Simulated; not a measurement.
Reactions of `C[CH2][Ga]([OH])[OH]`.

Isolated molecules relaxed with PBE0-D4/def2-TZVP; ΔE leaves out vibrations. CBS: MP2 limit from def2 TZ/QZ plus the TZ coupled-cluster correction, frozen cores. This one scheme is used for every species. Functionals use def2-TZVPP. For Ga outer-core shells are correlated without core-valence functions, which leaves a few kJ/mol of doubt a bond. Scalar relativity is left out up to krypton. One conformer a species, not always the lowest.

```tsv
reaction	CCSD(T)/CBS(def2) (eV)
`C[CH2][Ga]([OH])[OH]` + `C#C[SiH3]` → `C#C[SiH2]CC` + `[OH][GaH][OH]`	?
`C[CH2][Ga]([OH])[OH]` + H₂S → `[OH][Ga]([OH])[SH]` + `CC`	-1.00
`C[CH2][Ga]([OH])[OH]` + NH₃ → `[NH2][Ga]([OH])[OH]` + `CC`	-0.45
`C[CH2][Ga]([OH])[OH]` + `NCF` → `CCNCF` + `[OH][GaH][OH]`	?
`C[CH2][Ga]([OH])[OH]` + `[SH][Zn][SH]` → `C[S][Zn][SH]` + `[CH3][Ga]([OH])[OH]`	0.13
`C[CH2][Ga]([OH])[OH]` + `COB(O)O` → `CCOB(O)O` + `[CH3][Ga]([OH])[OH]`	-0.27
```

(1) Fill in the missing values. (Best estimate.)

Largest T1 diagnostic: 0.015, for `[OH][GaH][OH]`.

## Answers

(1) Computed: `C[CH2][Ga]([OH])[OH]` + `C#C[SiH3]` → `C#C[SiH2]CC` + `[OH][GaH][OH]`: -0.07 eV; `C[CH2][Ga]([OH])[OH]` + `NCF` → `CCNCF` + `[OH][GaH][OH]`: +0.56 eV.

Wall-clock times of runs on species here: PBE0-D4/def2-TZVP vibrational analysis (13 runs), 2.9 s to 2.8 min each. They ran on 2 to 4 threads of various AMD EPYC, Arm Neoverse and Intel Xeon processors (where recorded). Some shared hosts; development build.
